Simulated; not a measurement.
The numbers below are computed, except where a source is named.
Cm4+, 92 electrons, occupied as [Rn] 5f6.

Level of theory: Dirac Kohn-Sham, PBE, spin-unpolarised, spherical densities, point nucleus; open shells fill j = l - 1/2 first (a radial shooting solver on a logarithmic mesh with Libxc functionals).

Energy parts (eV):
total: -853451.19
kinetic: 1074915.43
electron-nucleus: -2226456.85
Hartree: 312166.20
exchange-correlation: -14075.96

Orbitals (lengths in bohr, moments of r in powers of bohr):
| orbital | occ. | eigenvalue (eV) | <1/r> | small-component weight |
|---|---|---|---|---|
| 1s1/2 | 2 | -128682.7 | 133.4 | 1.41e-01 |
| 2s1/2 | 2 | -24462.25 | 34.02 | 3.36e-02 |
| 2p1/2 | 2 | -23610.87 | 33.86 | 3.37e-02 |
| 2p3/2 | 4 | -18866.31 | 23.94 | 2.79e-02 |
| 3s1/2 | 2 | -6291.326 | 12.30 | 1.16e-02 |
| 3p1/2 | 2 | -5906.307 | 12.17 | 1.15e-02 |
| 3p3/2 | 4 | -4800.704 | 9.546 | 9.84e-03 |
| 3d3/2 | 4 | -4205.499 | 9.450 | 9.74e-03 |
| 3d5/2 | 6 | -3987.066 | 8.946 | 9.33e-03 |
| 4s1/2 | 2 | -1675.143 | 5.272 | 4.28e-03 |
| 4p1/2 | 2 | -1499.881 | 5.152 | 4.17e-03 |
| 4p3/2 | 4 | -1205.416 | 4.251 | 3.52e-03 |
| 4d3/2 | 4 | -930.9187 | 4.075 | 3.30e-03 |
| 4d5/2 | 6 | -877.6397 | 3.898 | 3.15e-03 |
| 4f5/2 | 6 | -516.2677 | 3.647 | 2.81e-03 |
| 4f7/2 | 8 | -501.8819 | 3.581 | 2.75e-03 |
| 5s1/2 | 2 | -412.6389 | 2.369 | 1.43e-03 |
| 5p1/2 | 2 | -342.5015 | 2.254 | 1.33e-03 |
| 5p3/2 | 4 | -269.1178 | 1.916 | 1.10e-03 |
| 5d3/2 | 4 | -166.9925 | 1.698 | 8.97e-04 |
| 5d5/2 | 6 | -156.0052 | 1.630 | 8.46e-04 |
| 6s1/2 | 2 | -94.1926 | 1.014 | 3.66e-04 |
| 6p1/2 | 2 | -72.8368 | 0.9105 | 3.01e-04 |
| 6p3/2 | 4 | -59.8050 | 0.7758 | 2.32e-04 |
| 5f5/2 | 6 | -46.2863 | 1.151 | 4.51e-04 |
| 5f7/2 | 0 | -44.7682 | 1.124 | 4.33e-04 |

The highest occupied level is 5f5/2 at -46.286 eV. For comparison, the ionisation energy in NIST's Atomic Spectra Database is 51 eV (theoretical). In exact Kohn-Sham theory the highest level is minus the ionisation energy, but local and semilocal functionals leave it too shallow, through self-interaction and a potential that decays too fast; potentials with the right tail come closer.

Beside tabulated values, note that spin-unpolarised runs miss the spin-polarisation part of the exchange energy of open shells.

The run behind this took 0.21 s of wall time on one thread of Arm Neoverse V2. The host was shared with other jobs, which can slow a run.
